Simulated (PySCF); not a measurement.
C8H5Cl.
Numbering: `[Cl:1][C:2]1=[CH:3][C:4](=[C:5]2[CH:6]=[CH:7]2)[CH:8]=[CH:9]1` (hydrogens: H10 on C3; H11 on C6; H12 on C7; H13 on C8; H14 on C9)

Method: PySCF 2.14.0, PBE0-D3(BJ)/def2-SVP geometry optimisation, gas phase; density fitting, grid level 2; the optimiser is geomeTRIC in internal coordinates, started from a GFN2-xTB structure.

Step 0: E = -20872.5444 eV
```
atom  x, y, z in Å  |  force x, y, z in eV/Å
Cl1    -3.4086    0.6977   -1.6986   -0.153   0.046  -0.110
C2     -2.0371    0.3071   -0.7446   -0.353   0.044  -0.108
C3     -0.7406    0.4534   -1.1024    0.433  -0.028   0.065
C4      0.0555   -0.0059    0.0182   -0.996   0.033  -0.071
C5      1.3880   -0.0386    0.0903    2.015  -0.059   0.129
C6      2.7029    0.1792   -0.4517   -1.110  -0.435   1.073
C7      2.6196   -0.3240    0.7769   -0.955   0.492  -1.191
C8     -0.8749   -0.4270    1.0487    0.478   0.019  -0.051
C9     -2.1297   -0.2376    0.5861   -0.225   0.045  -0.111
H10    -0.3502    0.8317   -2.0265    0.154   0.227  -0.556
H11     3.3037    0.5099   -1.2638    0.606   0.303  -0.745
H12     3.1062   -0.6841    1.6505    0.502  -0.331   0.805
H13    -0.5810   -0.8180    2.0044    0.113  -0.234   0.569
H14    -3.0545   -0.4443    1.0904   -0.510  -0.123   0.303
```

**Question.** Estimate the geometry and energy of step 1. (The exact step hangs on the optimiser's Hessian estimate; all steps are aligned on step 0, rigid shifts and turns removed.)

**Answer.** E = -20872.6183 eV, largest force 0.124 eV/Å
```
atom  x, y, z in Å  |  force x, y, z in eV/Å
Cl1    -3.4202    0.7091   -1.7087    0.053  -0.014   0.032
C2     -2.0439    0.3097   -0.7484   -0.051   0.009  -0.026
C3     -0.7358    0.4532   -1.1120   -0.014   0.037  -0.082
C4      0.0497   -0.0102    0.0155    0.088  -0.016   0.005
C5      1.4029   -0.0438    0.0912    0.009   0.026   0.003
C6      2.6991    0.1809   -0.4497    0.070   0.024  -0.091
C7      2.6173   -0.3207    0.7771    0.056  -0.052   0.093
C8     -0.8725   -0.4330    1.0540    0.002  -0.025   0.070
C9     -2.1404   -0.2377    0.5895   -0.084  -0.013   0.027
H10    -0.3538    0.8384   -2.0562   -0.007  -0.013   0.033
H11     3.3271    0.5181   -1.2762   -0.078  -0.033   0.091
H12     3.1312   -0.6862    1.6680   -0.064   0.044  -0.096
H13    -0.5838   -0.8326    2.0271   -0.006   0.017  -0.040
H14    -3.0774   -0.4455    1.1067    0.028   0.008  -0.020
```

The energy changes by -0.0739 eV. The first-order estimate −F·Δx gives -0.1597 eV and the mean of the old and new forces, exact on a quadratic surface, -0.0752 eV. The step makes an angle of 54° with the force vector and moves no atom by more than 0.031 Å.

The cost below is that of the whole optimisation. The run took 56 s wall on one thread of an Arm Neoverse V1, shared host with 32 logical CPUs at a one-minute load of 12, and the process peaked at 0.75 GiB of memory.
